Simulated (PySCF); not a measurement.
Job file and geometry (Å, from PBE0-D3(BJ)/def2-SVP) of a spin–spin coupling run on SMILES C[NH2]->[Ga]([F])([F])[F], CH5F3GaN, PBE/pcJ-1 Ga:pcSseg-1 indirect spin-spin coupling, non-relativistic, gas phase (PySCF); density fitting, a coarse starting grid and PySCF grid level 2 are the driver's defaults:

```
$ OMP_NUM_THREADS=1 python probes_run.py task.json out

{"job": {"kind": "j", "xc": "PBE", "basis": "pcJ-1"}, "charge": 0, "multiplicity": 1}
Ga    -0.294477    -0.339816    -1.506830
N     -0.222453    -0.495804     0.532810
C      0.469702     0.668732     1.109836
H      0.254635    -1.365812     0.776711
H     -1.175149    -0.577433     0.892768
H      0.503916     0.628507     2.207971
H      1.490618     0.695947     0.707486
H     -0.050561     1.576758     0.779392
F      1.426051    -0.421323    -1.858493
F     -1.024772     1.255879    -1.631001
F     -1.279441    -1.711125    -1.979749
```

Q: What does the program print?

A: 
```
coarse grid: 45976 points
cycle   1  E = -2319.2173100984  dE = -1.860e-01  |g| = 1.686e+00  |ddm| = 2.938e+00
cycle   2  E = -2317.8376756756  dE =  1.380e+00  |g| = 3.501e+00  |ddm| = 3.093e+00
cycle   3  E = -2319.5129648625  dE = -1.675e+00  |g| = 4.537e-01  |ddm| = 2.473e+00
cycle   4  E = -2319.5396954217  dE = -2.673e-02  |g| = 1.720e-01  |ddm| = 3.316e-01
cycle   5  E = -2319.5433983198  dE = -3.703e-03  |g| = 5.411e-02  |ddm| = 1.129e-01
cycle   6  E = -2319.5439363541  dE = -5.380e-04  |g| = 1.352e-02  |ddm| = 3.634e-02
cycle   7  E = -2319.5439692172  dE = -3.286e-05  |g| = 2.470e-03  |ddm| = 9.728e-03
cycle   8  E = -2319.5439702883  dE = -1.071e-06  |g| = 6.845e-04  |ddm| = 1.884e-03
final grid: 97168 points
cycle   9  E = -2319.5438865679  dE = -5.564e-08  |g| = 1.047e-03  |ddm| = 1.319e-03
cycle  10  E = -2319.5438862179  dE =  3.500e-07  |g| = 1.768e-03  |ddm| = 1.514e-03
cycle  11  E = -2319.5438867526  dE = -5.347e-07  |g| = 2.993e-04  |ddm| = 1.008e-03
cycle  12  E = -2319.5438867663  dE = -1.366e-08  |g| = 1.843e-05  |ddm| = 1.643e-04
cycle  13  E = -2319.5438867663  dE = -6.185e-11  |g| = 7.089e-06  |ddm| = 1.667e-05
converged SCF energy = -2319.5438867663

Indirect spin-spin couplings (Hz)
  i      j    bonds     total        FC       PSO       DSO        SD
  1 N    2 C    1     -2.775    -1.261    -0.510    -0.106    -0.897
  1 N    3 H    1    -66.160   -63.369    -2.159    -0.489    -0.143
  1 N    4 H    1    -66.225   -63.435    -2.158    -0.488    -0.144
  1 N    5 H    2      0.819     0.969    -0.218     0.037     0.031
  1 N    6 H    2     -1.193    -0.943    -0.210    -0.044     0.004
  1 N    7 H    2     -1.283    -1.037    -0.202    -0.048     0.004
  1 N    8 F    2     -1.806    -3.496     1.704     0.035    -0.049
  1 N    9 F    2     -1.514    -3.017     1.471     0.033    -0.000
  1 N   10 F    2     -0.691    -2.688     2.234     0.066    -0.304
  2 C    3 H    2     -1.988    -2.327     0.578    -0.240         -
  2 C    4 H    2     -1.893    -2.235     0.586    -0.244         -
  2 C    5 H    1    132.417   131.065     0.606     0.746         -
  2 C    6 H    1    135.437   134.161     0.418     0.858         -
  2 C    7 H    1    137.516   136.279     0.369     0.868         -
  2 C    8 F    3      0.125    -0.068     0.388     0.044    -0.238
  2 C    9 F    3      1.407     1.338     0.206     0.112    -0.249
  2 C   10 F    3     -0.106    -0.165     0.308    -0.527     0.278
  3 H    4 H    2     -9.482   -10.770     4.150    -2.862         -
  3 H    5 H    3      2.803     2.594     0.690    -0.480         -
  3 H    6 H    3      3.690     3.268     0.411     0.011         -
  3 H    7 H    3     17.190    16.858     3.426    -3.094         -
  3 H    8 F    3     -1.364    -1.339     0.212     0.240    -0.476
  3 H    9 F    3      0.882     1.958     1.120    -2.805     0.608
  3 H   10 F    3     -1.914    -1.243    -0.096    -0.170    -0.404
  4 H    5 H    3      3.526     3.308     0.602    -0.384         -
  4 H    6 H    3     17.346    17.018     3.441    -3.112         -
  4 H    7 H    3      2.960     2.549     0.536    -0.125         -
  4 H    8 F    3      1.571     2.715     1.034    -2.791     0.613
  4 H    9 F    3     -1.393    -1.201     0.311    -0.122    -0.380
  4 H   10 F    3     -1.766    -1.314    -0.117     0.161    -0.497
  5 H    6 H    2    -10.316   -10.678     2.635    -2.273         -
  5 H    7 H    2     -9.805   -10.178     2.658    -2.285         -
  5 H    9 F    4     -0.163    -0.324     1.026    -0.886     0.021
  5 H   10 F    4      2.817     3.387     0.890    -1.534     0.073
  6 H    7 H    2    -13.840   -14.403     2.267    -1.704         -
  6 H    8 F    4      1.293     0.512    -1.046     1.815     0.012
  6 H    9 F    4     -0.261    -0.343     0.349    -0.163    -0.105
  6 H   10 F    4     -1.752     0.005     0.490    -2.161    -0.085
  7 H    8 F    4     -0.320    -0.093     0.363    -0.484    -0.106
  7 H    9 F    4      1.951     1.012    -1.337     2.199     0.077
  7 H   10 F    4     -1.645     0.127     0.390    -2.053    -0.109
  8 F    9 F    2   -128.633   -49.434  -105.661    -2.526    28.988
  8 F   10 F    2   -134.723   -49.265  -111.796    -2.709    29.047
  9 F   10 F    2   -133.933   -49.206  -110.941    -2.686    28.900
```

Size and cost of the density-fitted run: 226 basis functions, 40 s wall time on 1 thread of an Arm Neoverse V1, shared host; peak memory 0.76 GiB.
